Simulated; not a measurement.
Species: C₄H₈O, SMILES `CCC(C)=O` (charge 0, multiplicity 1), formula C₄H₈O.

### Question
How many basis functions does frozen-core CCSD(T)/cc-pVTZ // PBE-D3(BJ)/def2-TZVP use, how many core orbitals are frozen, and how many electrons are correlated?

### Answer
262 basis functions and 5 frozen orbitals, which leaves 30 correlated electrons. Core time is of the order of minutes.
